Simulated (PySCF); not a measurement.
## Computed vibrations of [La(Cp)]2+

[La(Cp)]2+ (singlet). PySCF 2.14.0, RKS PBE0, La lcecp-1-SVP with ECP46, C def2-SVP, H def2-SVP; non-relativistic Hamiltonian with scalar-relativistic core potentials where named; density fitting; no spin-orbit coupling. Central differences of gradients.

```xyz
11

La    0.0000    0.0000   -0.7563
C     1.2096    0.0000    1.6105
C     0.3738    1.1504    1.6105
C    -0.9786    0.7110    1.6105
C    -0.9786   -0.7110    1.6105
C     0.3738   -1.1504    1.6105
H     2.3030    0.0000    1.6709
H     0.7117    2.1903    1.6709
H    -1.8632    1.3537    1.6709
H    -1.8632   -1.3537    1.6709
H     0.7117   -2.1903    1.6709
```

Run from Python with OMP_NUM_THREADS=2. Where DIIS fails, smearing, a level shift and second-order steps follow.
It took 92 s on 2 threads of Arm Neoverse V1 (shared host).

(1) What are the harmonic wavenumbers and infrared intensities?

(2) Is this a minimum?

Results:

(1) Modes are labelled in C5v; negative numbers are unstable modes, those under 60 cm⁻¹ near the noise; a finer grid moves soft modes by up to 10 cm⁻¹.
```tsv
cm⁻¹	km/mol	symmetry
264	0.6	e1
264	0.6	e1
323	5.7	a1
570	0.0	e2
570	0.0	e2
842	0.0	e2
842	0.0	e2
866	126.0	a1
892	5.3	e1
892	5.3	e1
954	0.0	e2
954	0.0	e2
1036	18.4	e1
1036	18.4	e1
1082	0.0	e2
1082	0.0	e2
1155	7.6	a1
1273	0.0	a2
1428	0.0	e2
1428	0.0	e2
1476	24.1	e1
1476	24.1	e1
3217	0.0	e2
3217	0.0	e2
3228	76.8	e1
3228	76.8	e1
3238	10.9	a1
```

(2) Yes. Ideal gas at 298.15 K and 1 bar: S = 307.0 J/(mol K), Cp = 87.3 J/(mol K), H − H(0 K) = 15.8 kJ/mol (rigid rotor, harmonic modes, spin degeneracy alone).
